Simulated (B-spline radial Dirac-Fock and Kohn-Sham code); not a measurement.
# X-ray scattering factor of Rf⁸²⁺

System: rutherfordium as Rf⁸²⁺, 1s2 2s2 2p6 3s2 3p6 3d4 (predicted ground configuration).

Input of the calculation (task.json; shells as n, l, electrons):

```json
{"items": [{
  "Z": 104,
  "q": 82,
  "cfg": [[1, 0, 2], [2, 0, 2], [2, 1, 6], [3, 0, 2], [3, 1, 6], [3, 2, 4]],
  "A": 267,
  "rrms": 5.9532,
  "do": ["scatter"],
  "s": [0.0, 0.05, 0.1, 0.15, 0.2, 0.25, 0.3, 0.35, 0.4, 0.45, 0.5, 0.6, 0.7, 0.8, 0.9, 1.0, 1.1, 1.2, 1.4, 1.6, 1.8, 2.0, 2.5, 3.0, 3.5, 4.0, 5.0, 6.0],
  "pz": [0, 0.1, 0.2, 0.3, 0.4, 0.5, 0.6, 0.8, 1.0, 1.2, 1.4, 1.6, 1.8, 2.0, 2.5, 3.0, 4.0, 5.0, 7.0, 10.0, 15.0, 20.0, 30.0, 40.0, 60.0, 100.0],
  "hv_scatter": [1000, 2000, 5000, 8047.8, 50000, 200000, 500000, 1000000]
}]}
```

Command: `python xray_run.py task.json out`

The computed values come from a radial B-spline solver: configuration-average Dirac-Fock orbitals. f₀ is the Fourier transform of the spherical electron density, S the Waller-Hartree incoherent function, and s = sin θ/λ. The electron scattering factor follows from the Mott-Bethe formula f_e = 0.023934 Å⁻¹·(Z − f₀)/s².

```csv
s (Å⁻¹),f₀,S,f_e (Å)
0,22.000,0.000,–
0.05,21.996,0.004,785.073
0.1,21.984,0.015,196.296
0.15,21.965,0.034,87.263
0.2,21.938,0.061,49.102
0.25,21.903,0.095,31.439
0.3,21.860,0.137,21.844
0.35,21.810,0.186,16.058
0.4,21.753,0.242,12.303
0.45,21.687,0.306,9.729
0.5,21.615,0.376,7.887
0.6,21.449,0.537,5.488
0.7,21.255,0.724,4.042
0.8,21.034,0.935,3.103
0.9,20.788,1.168,2.459
1,20.519,1.422,1.998
1.1,20.226,1.695,1.657
1.2,19.914,1.985,1.398
1.4,19.233,2.606,1.035
1.6,18.491,3.268,0.799
1.8,17.704,3.958,0.637
2,16.885,4.660,0.521
2.5,14.796,6.398,0.342
3,12.797,8.019,0.243
3.5,11.022,9.464,0.182
4,9.539,10.725,0.141
5,7.445,12.748,0.092
6,6.227,14.260,0.065
```

f₀ starts at the number of electrons, 22, and has fallen to half at s ≈ 3.51 Å⁻¹. The sum of ⟨r²⟩ over the electrons is 0.2116 bohr². For an ion f_e diverges as s goes to zero, because of the net charge.
